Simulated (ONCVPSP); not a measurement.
# Cutoff test, uranium (U), ONCV

- Element: U
- Generator: ONCVPSP 4.0.1
- Type: optimised norm-conserving Vanderbilt (ONCV)
- Functional: PBE
- Relativity: scalar-relativistic
- Frozen core: [Xe] 4f14 5d10
- Valence charge: 14
- Reference configuration: 5f2 6s2 6p6 6d2 7s2
- Partial waves: 6s+7s: rc 2.45 bohr, ncon 5, nbas 8, qcut 5.5 1/bohr, 2 projectors; 6p: rc 3.00 bohr, ncon 4, nbas 7, qcut 5.2 1/bohr, 1 projector; 6d: rc 3.50 bohr, ncon 3, nbas 8, qcut 4 1/bohr, 2 projectors, debl 1.3 Ha; 5f: rc 1.20 bohr, ncon 4, nbas 8, qcut 9.1 1/bohr, 2 projectors, debl 0.9 Ha
- Local potential: polynomial inside 1.05 bohr (lpopt 5, dvloc0 0 Ha)
- Core correction: none

Q: For each optimised wave give the share of its norm inside rc, the residual kinetic energy above qcut (Ha) and the cutoffs (Ha) for errors of 10, 1, 0.1 and 0.01 mHa per electron.

A:

```tsv
wave	norm inside rc	residual KE	10 mHa	1 mHa	0.1 mHa	0.01 mHa
6s	0.971	1.3e-05	9.0	11.5	13.5	16.9
7s	0.104	9.0e-06	7.5	10.7	13.0	15.0
6p	0.964	3.0e-08	3.8	4.9	5.9	8.6
6d	0.712	2.2e-07	3.5	4.8	6.0	6.7
d projector 2	0.303	4.0e-06	4.5	6.1	6.8	7.7
5f	0.445	8.3e-03	40.5	136.3	186.7	240.7
f projector 2	0.069	1.9e-03	34.3	44.2	106.3	233.1
```

The occupied waves need 136 Ha and 187 Ha for 1 and 0.1 mHa. Note: ghosts flagged at negative energy: s at -374.7 eV, p at -163.7 eV; GHOST(+) flagged for d at 16.7 eV. A true bound ghost makes a file unfit for plane-wave use.

Run time: the ONCVPSP run behind this took 6.3 s of wall time on one thread (processor not recorded).
